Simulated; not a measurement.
Someone proposes this structure and relaxes it. Cl2H4OSi2 (intended: SMILES O[Si]([SiH3])(Cl)Cl), torsions set: H6-O1-Si2-Cl4 = -60 deg, Cl4-Si2-Si3-H7 = -120 deg.

```xyz
9

O     -1.6455    -0.2425    -1.2307
Si    -0.8891    -0.0108     0.2926
Si     1.3063     0.2801     0.0025
Cl    -1.2148    -1.6889     1.5021
Cl    -1.6953     1.6840     1.2199
H     -1.2156    -1.0528    -1.6041
H      1.6952     1.5986     0.5240
H      1.6220     0.2039    -1.4314
H      2.0368    -0.7716     0.7251
```
Charge 0, spin multiplicity 1.

Calculation: PBE/def2-TZVP, restricted.

After 28 energy evaluations the energy has fallen by 8.08 kcal/mol and the intended bonds are there. The end point (Cs): minimum. The set torsions now read 59, -178°.

Final geometry:
```xyz
9

O     -1.4354    -0.0507    -1.3213
Si    -0.7810    -0.2072     0.1821
Si     1.4966     0.3164     0.0523
Cl    -1.0560    -2.1386     0.8876
Cl    -1.7518     1.0446     1.5215
H     -2.3839    -0.2358    -1.4227
H      1.6566     1.7250    -0.4193
H      2.1691    -0.6212    -0.8968
H      2.0858     0.1674     1.4166
```

On the way the run lingered on a plateau 2.58 kcal/mol above its end. Bonds are judged by distance (1.2 times the sum of covalent radii, 1.32 for bridging hydrogen, 1.5 where pieces are held stiffly; atoms across a flat four-ring of two O, N, S or halogen bridges, and doubly bridged s-block atoms, are not joined).
